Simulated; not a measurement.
Reactions of CH₂ClFOZn, SMILES `O[C](F)(Cl)[ZnH]`.

Program: an electronic-structure code. Geometries: PBE0-D4/def2-TZVP. ΔE: electronic, gas phase. CCSD(T)/CBS is the MP2 limit (def2-TZVPP, def2-QZVPP) plus CCSD(T) − MP2 in def2-TZVPP, frozen cores. This one scheme is used for every species, atoms too. For atomizations the MP2-based limit and the directly extrapolated one differ by several kJ/mol either way, and by 10 to 25 for some Ge, Se and Sn compounds, so smaller differences from it don't rank the levels. Functionals use def2-TZVPP. Open shells (•) are unrestricted, without spin–orbit coupling. Spin–orbit coupling would lower the free atoms: a little for C, Cl, F, O. Bonds to Zn are less sure, by a few kJ/mol each and by 10 to 20 or more in all where they break to atoms, as the def2 sets lack core-valence functions. Scalar relativity is left out up to krypton. One conformer a species, not always the lowest.

| reaction | r2SCAN-D4 (kJ/mol) | PBE-D4 (kJ/mol) | ωB97M-V (kJ/mol) | CCSD(T)/def2-SVP (kJ/mol) |
| --- | --- | --- | --- | --- |
| `O[C](F)(Cl)[ZnH]` + `C#CO` → `C#[C][ZnH]` + `OC(O)(F)Cl` | -121 | -101 | -127 | -143 |
| `O[C](F)(Cl)[ZnH]` → `O[CH](Cl)[Zn][F]` | -104 | -103 | -100 | -91 |
| `O[C](F)(Cl)[ZnH]` + `O[SiH2]O` → `O[SiH2][O][ZnH]` + `OC(F)Cl` | -97 | -84 | -95 | -116 |
| `O[C](F)(Cl)[ZnH]` + `C[SiH2]O` → `C[SiH2][O][ZnH]` + `OC(F)Cl` | -96 | -85 | -95 | -116 |
| `O[C](F)(Cl)[ZnH]` → C• + Cl• + F• + 2 H• + O• + Zn (atom) | 2125 | 2187 | 2104 | 1930 |

(1) Give the CCSD(T)/CBS values in the same order. (Estimate.)

Largest T1 diagnostic: 0.017, for Zn (atom).

## Answers

(1) The calculation gave: -130, -121, -103, -102, 2084 kJ/mol.

Wall times of runs on species here (5 to 10 atoms): CCSD(T)/def2-SVP single point (5 runs), 0.3 to 4.7 s each on 2 to 4 threads; PBE0-D4/def2-TZVP vibrational analysis (9 runs), 10 s to 2.3 min each on 2 to 4 threads, plus one NVIDIA H100 GPU for one of the runs. They ran on various AMD EPYC, Arm Neoverse and Intel Xeon processors (where recorded). Some hosts and some GPUs were shared, and the program was a development build.
